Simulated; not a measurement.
Reaction (redistribution): `[AlH2][O][SiH2]Br` + `[SiH3][O][ZnH]` → `[ZnH][O][SiH2]Br` + `[AlH2][O][SiH3]`

Isolated molecules relaxed with PBE0-D4/def2-TZVP; ΔE leaves out vibrations. CCSD(T)/CBS is the MP2 limit (def2-TZVPP, def2-QZVPP) plus CCSD(T) − MP2 in def2-TZVPP, frozen cores. For Br outer-core shells are correlated without core-valence functions, which leaves a few kJ/mol of doubt a bond. Scalar relativity is left out up to krypton. Each species was taken in one conformer, which may not be the lowest.

`[AlH2][O][SiH2]Br`:

Cartesian coordinates in Å:
```
Al 0.210 1.380 1.268
O -0.256 0.153 0.200
Si -0.356 -1.020 -0.894
Br 1.665 -1.438 -1.732
H 0.189 2.862 0.730
H 0.595 0.959 2.738
H -1.214 -0.615 -2.030
H -0.832 -2.280 -0.280
```

`[SiH3][O][ZnH]`:

```xyz
7

Si    0.991   -0.160    0.562
O    -0.222   -0.271   -0.503
Zn   -1.801    0.215   -1.116
H     1.438    1.252    0.742
H     2.156   -0.958    0.090
H     0.587   -0.676    1.903
H    -3.148    0.597   -1.679
```

`[ZnH][O][SiH2]Br`:

Cartesian coordinates in Å:
```
Zn -1.268 -0.961 1.125
O -0.210 -0.937 -0.326
Si 0.720 0.274 -0.819
Br 0.473 1.973 0.648
H -2.191 -1.102 2.312
H 2.162 -0.063 -0.806
H 0.313 0.816 -2.135
```

`[AlH2][O][SiH3]`:

Cartesian coordinates in Å:
```
Al -0.064 -1.590 0.981
O -0.002 -0.169 0.085
Si 0.050 1.220 -0.754
H 1.143 -2.600 0.850
H -1.325 -1.834 1.900
H -0.595 1.034 -2.081
H 1.460 1.644 -0.962
H -0.667 2.296 -0.019
```

```
            species  SCS-MP2/def2-QZVPP energy (Eh)
`[AlH2][O][SiH2]Br`                     -3181.75240
   `[SiH3][O][ZnH]`                     -2144.97451
 `[ZnH][O][SiH2]Br`                     -4717.44061
  `[AlH2][O][SiH3]`                      -609.28965
```

Task: Work out ΔE.

Result: ΔE = (-4717.44061) + (-609.28965) − (-3181.75240) − (-2144.97451) = -0.00335 Eh = -2.1 kcal/mol. CCSD(T)/CBS gives -2.5 kcal/mol.

Largest T1 diagnostic among the species: 0.016.

Wall-clock times of runs on species here (7 to 8 atoms): PBE0-D4/def2-TZVPP single point (4 runs), 0.8 to 3.7 s each; MP2/def2-QZVPP single point (2 runs), 4.2 to 14 s each; PBE0-D4/def2-TZVP relaxation (4 runs), 3.8 to 42 s each; CCSD(T)/def2-TZVPP single point (2 runs), 6 to 33 s each; PBE0-D4/def2-TZVP vibrational analysis (3 runs), 22 s to 2.1 min each. They ran on 4 threads of Arm Neoverse V1 or Intel Xeon 6975P-C (where recorded). Some hosts were shared, so the times are rough. The program was a development build.
